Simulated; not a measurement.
Reactions of BrH$_{3}$O$_{3}$Zr (`[OH][Zr]([OH])([OH])[Br]`).

Gas-phase electronic energies from the program, PBE0-D4/def2-TZVP geometries. CCSD(T)/CBS is the MP2 limit (def2-TZVPP, def2-QZVPP) plus CCSD(T) − MP2 in def2-TZVPP, frozen cores. This one scheme is used for every species. Functionals use def2-TZVPP. def2 core potentials past Kr. For Br, Se, Zr outer-core shells are correlated without core-valence functions, which leaves a few kJ/mol of doubt a bond. Scalar relativity is left out up to krypton. Each species was taken in one conformer, which may not be the lowest.

```json
{"reaction": "`[OH][Zr]([OH])([OH])[Br]` + H₂S → `[OH][Zr]([OH])([OH])[SH]` + HBr", "ωB97X-V (kJ/mol)": "77", "B2PLYP (kJ/mol)": "77", "ωB97M-V (kJ/mol)": "76", "revPBE-D4 (kJ/mol)": "68", "CCSD(T)/CBS(def2) (kJ/mol)": "76"}
{"reaction": "`[OH][Zr]([OH])([OH])[Br]` + `C[SeH]` → `C[Se][Zr]([OH])([OH])[OH]` + HBr", "ωB97X-V (kJ/mol)": "80", "B2PLYP (kJ/mol)": "79", "ωB97M-V (kJ/mol)": "78", "revPBE-D4 (kJ/mol)": "69", "CCSD(T)/CBS(def2) (kJ/mol)": "74"}
{"reaction": "`[OH][Zr]([OH])([OH])[Br]` + H–F → `[OH][Zr]([OH])([OH])[F]` + HBr", "ωB97X-V (kJ/mol)": "-16", "B2PLYP (kJ/mol)": "-11", "ωB97M-V (kJ/mol)": "-12", "revPBE-D4 (kJ/mol)": "-13", "CCSD(T)/CBS(def2) (kJ/mol)": "-2"}
{"reaction": "`[OH][Zr]([OH])([OH])[Br]` + HCl → `[OH][Zr]([OH])([OH])[Cl]` + HBr", "ωB97X-V (kJ/mol)": "1", "B2PLYP (kJ/mol)": "2", "ωB97M-V (kJ/mol)": "2", "revPBE-D4 (kJ/mol)": "0", "CCSD(T)/CBS(def2) (kJ/mol)": "4"}
```

Largest T1 diagnostic: 0.017, for `[OH][Zr]([OH])([OH])[SH]`.

Wall-clock times of runs on species here (2 to 12 atoms): revPBE-D4/def2-TZVPP single point (10 runs), 0.15 to 5.5 s each on 2 to 4 threads, plus one NVIDIA H100 GPU for one of the runs; PBE0-D4/def2-TZVP vibrational analysis (10 runs), 1.2 s to 3.1 min each on 2 to 4 threads, plus one NVIDIA H100 GPU for one of the runs. They ran on various AMD EPYC and Arm Neoverse processors (where recorded). Some hosts and some GPUs were shared, so the times are rough. The program was a development build.
